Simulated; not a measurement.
Ideal-gas functions of AlBrH₃NSi (`[Br][Al]1[NH][SiH2]1`) at 298.15 K and 1 bar, from a frequency run at PBE0-D4/def2-TZVP.

Molar mass 152.0 g/mol, point group Cs (symmetry number 1), electronic degeneracy 1, moments of inertia 29.084, 543.04, 566.362 u Å². Harmonic wavenumbers (cm⁻¹, unscaled): 114, 126, 266, 421, 522, 569, 661, 664, 743, 890, 953, 1010, 2184, 2186, 3604.

Use S(trans) = R[1.5 ln M + 2.5 ln T − 1.1517]; rotational temperatures θ = 24.2544 K / I; S(rot) = R[ln(√π/σ · √(T³/θAθBθC)) + 1.5]; for each mode x = 1.438777 ν̃/T, S = R[x/(eˣ − 1) − ln(1 − e⁻ˣ)] and H = RT x/(eˣ − 1); 1 cm⁻¹ = 0.0119627 kJ/mol; R = 8.31446 J/(mol·K).

By hand: the entropy, in J/(mol·K).

Translation 171.5. Rotation: θ = 0.8339, 0.0447, 0.0428 K, giving 115.1. Vibration, mode by mode: 13.39, 12.58, 6.79, 3.72, 2.53, 2.12, 1.49, 1.47, 1.08, 0.61, 0.47, 0.38, 0.00, 0.00, 0.00, in all 46.6. Electronic 0.0. Sum 333.2 J/(mol·K).

By hand: H − E and G − E in kJ/mol, counted from the electronic energy.

Zero-point energy ½ × 14913 × 0.0119627 = 89.2; thermal vibration 7.9; translation, rotation and pV give 4 RT = 9.9. H − E = 107.0 kJ/mol, and G − E = 107.0 − 298.15 × 333.2/1000 = 7.7 kJ/mol.

Vibration gives 14 % of the entropy, 26.0 J/(mol·K) of it from the modes under 150 cm⁻¹: soft modes count most, and the harmonic formula is weakest for them.

Wall times of runs on this molecule (7 atoms): PBE0-D4/def2-TZVP relaxation, 37 s; PBE0-D4/def2-TZVP vibrational analysis, 2.8 min. They ran on 2 threads of Arm Neoverse V1. The hosts were shared, so the times are rough. The program was a development build.
